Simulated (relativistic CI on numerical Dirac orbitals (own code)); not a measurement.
# Judd-Ofelt analysis for Pa³⁺

Method of calculation: Dirac-Coulomb-Breit CI, orbitals from a KLI potential per configuration, model QED, unscaled Slater integrals (own radial code, finite nucleus).

Configuration 5f2 alone, in intermediate coupling. Take Ω₂ = 0.91, Ω₄ = 5.09, Ω₆ = 5.97 (10⁻²⁰ cm²) and refractive index n = 1.97 as given. A_ED = 64π⁴e²ν³ n(n² + 2)²/[27h(2J + 1)] Σ Ω_λ |U^λ|², in Gaussian units with ν in cm⁻¹, and A_MD is n³ times the free-ion magnetic-dipole rate; a dash marks a rate that is forbidden or under 2 % of the level's free-ion decay.

Emitting level 1S_0 at 47053 cm⁻¹ (radiative decay alone: multiphonon quenching in a host is left out, and the level can lie too high or too low):

```csv
To,ν (cm⁻¹),U² squared,U⁴ squared,U⁶ squared,Free-ion A(M1) (s⁻¹)
3H_4,47053,0.0000,0.0173,0.0000,-
3H_5,42897,0.0000,0.0000,0.0000,-
3F_2,41850,0.0080,0.0000,0.0000,-
1G_4,39104,0.0000,0.2506,0.0000,-
3F_3,38977,0.0000,0.0000,0.0000,-
3H_6,38934,0.0000,0.0000,0.0020,-
3F_4,33965,0.0000,0.2960,0.0000,-
1D_2,28825,0.3954,0.0000,0.0000,-
3P_0,26050,0.0000,0.0000,0.0000,-
1I_6,25185,0.0000,0.0000,0.5536,-
3P_1,24644,0.0000,0.0000,0.0000,24.2
3P_2,21932,0.1658,0.0000,0.0000,-
```

Q: Give the rates, branching ratios and the radiative lifetime.

A: The rates are:

```
  To  λ (nm)  A_ED (s⁻¹)  A_MD (s⁻¹)  β (%)
3H_4     213       50300           0    4.4
3H_5     233           0           0    0.0
3F_2     239        2910           0    0.3
1G_4     256      418000           0   36.5
3F_3     257           0           0    0.0
3H_6     257        3920           0    0.3
3F_4     294      323000           0   28.3
1D_2     347       47200           0    4.1
3P_0     384           0           0    0.0
1I_6     397      289000           0   25.3
3P_1     406           0         185    0.0
3P_2     456        8720           0    0.8
```

τ_rad = 8.74e-07 s. Computed level positions enter as ν³, so measured ones would change the rates. For the strongest line (256 nm) and an assumed effective width Δλ = 2 nm (300 cm⁻¹), the Füchtbauer-Ladenburg formula σ = λ⁴A/(8πcn²Δλ) gives a peak emission cross-section of 31 × 10⁻²⁰ cm². The line to 1D_2 has a large U² element and is therefore hypersensitive to the surroundings through Ω₂.

Time and hardware: the calculation behind this took 0.26 s (wall time) on one thread (processor not recorded).
